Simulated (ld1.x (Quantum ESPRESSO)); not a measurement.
Which change was made? (Fm, TM)

| Property | Result |
| --- | --- |
| Element | fermium (Fm) |
| Generator | ld1.x (Quantum ESPRESSO) 7.5 |
| Type | norm-conserving Troullier–Martins (Kleinman–Bylander form) |
| Functional | LDA (PZ) |
| Relativity | scalar-relativistic |
| Frozen core | [Xe] 4f14 5d10 |
| Valence charge | 22 |
| Reference configuration | 5f12 6s2 6p6 6d0 7s1.5 7p0 (charge +0.5) |
| Partial waves | 6p (bound): rc 2.70 bohr; 6d (bound, empty): rc 3.75 bohr; 5f (bound): rc 1.20 bohr; 6s (bound): rc 1.75 bohr |
| Local potential | the s channel |
| Core correction | none |

Occupied shells without a wave of their own: 7s. They enter only through the test configuration that unscreens the potential.

Cutoffs, loose and tight: the cutoffs (Ry, on a coarse ladder) from which the occupation-weighted sum of valence levels, in a spherical-Bessel basis at the reference potential, stays within 10 and 1 mRy of its value at 400 Ry. They do not see the model core or the augmentation charge, which bear on the density cutoff. Test errors are all-electron minus pseudo excitation energies from the reference, over the configurations 5f12 6s2 6p6 6d0 7s2 7p0; 5f12 6s2 6p6 6d0 7s1 7p0; 5f12 6s2 6p6 6d0 7s0 7p0; 5f12 6s2 6p6 6d0 7s0 7p2; 5f11 6s2 6p6 6d1 7s1 7p0; 5f12 6s1 6p6 6d0 7s2 7p0; 5f12 6s2 6p6 6d1 7s0 7p0 (two spin-polarised tests are not counted in the largest error); variants that change the core or the reference have their own tests. The largest error is taken over the tests solved by every variant that gives reliable tests at all, those not shown here included: 5f12 6s1 6p6 6d0 7s2 7p0; 5f12 6s2 6p6 6d0 7s0 7p0; 5f12 6s2 6p6 6d0 7s0 7p2; 5f12 6s2 6p6 6d0 7s1 7p0; 5f12 6s2 6p6 6d0 7s2 7p0; 5f12 6s2 6p6 6d1 7s0 7p0.

The base gives: outcome: generated, misses its reference levels by 0.65 eV; cutoff, loose: 180 Ry; cutoff, tight: 260 Ry; bound ghosts: none; largest test error (meV): -1487.

Problem. After one change the result is: outcome: generated, misses its reference levels by 0.64 eV; cutoff, loose: 180 Ry; cutoff, tight: 260 Ry; bound ghosts: none; largest test error (meV): -1448. Which change was it?
A. local potential all-electron potential smoothed inside 3.35 bohr (lloc = -1)
B. all radii scaled by about 0.75 (s 1.32, p 2.04, d 2.82, f 0.90 bohr)
C. wave 6s (bound): rc 1.75 bohr becomes 6s (bound): rc 1.22 bohr
D. functional BP86

Solution. D. The others give: all radii scaled by about 0.75 (s 1.32, p 2.04, d 2.82, f 0.90 bohr) → outcome: generated; cutoff, loose: 260 Ry; cutoff, tight: over 300 Ry; bound ghosts: none; largest test error (meV): -157 | wave 6s (bound): rc 1.75 bohr becomes 6s (bound): rc 1.22 bohr → outcome: generated; cutoff, loose: 180 Ry; cutoff, tight: 260 Ry; bound ghosts: none; largest test error (meV): -163 | local potential all-electron potential smoothed inside 3.35 bohr (lloc = -1) → outcome: generated, misses its reference levels by 0.79 eV; cutoff, loose: 180 Ry; cutoff, tight: 260 Ry; bound ghosts: none; largest test error (meV): +1690.

Cost: 5 timed runs behind this took 3.1 to 5.6 s of wall time each (median 3.3 s), on one thread (processor not recorded).
